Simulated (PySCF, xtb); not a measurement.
Al2(mu-F)2(Br)4 (Al₂Br₄F₂), SMILES [F][Al]([Br])[Br].[F][Al]([Br])[Br] (of the two monomers; the molecule is their bridged dimer), neutral, multiplicity 1.

GFN2-xTB run with xtb at its own geometry gives an orbital gap of 6.11 eV and a dipole moment of 0.00 D.

Geometry: B3LYP-D3(BJ)/def2-SVP. The isomer is the one that the SMILES or the coordinates give; other isomers of the formula were not compared.

Task: What does CAM-B3LYP/def2-SVP (PySCF) give? (Estimate from the structure and the level; the computed values follow.)

Result: gap 9.96 eV (levels -10.01 and -0.05 eV), dipole 0.00 D.
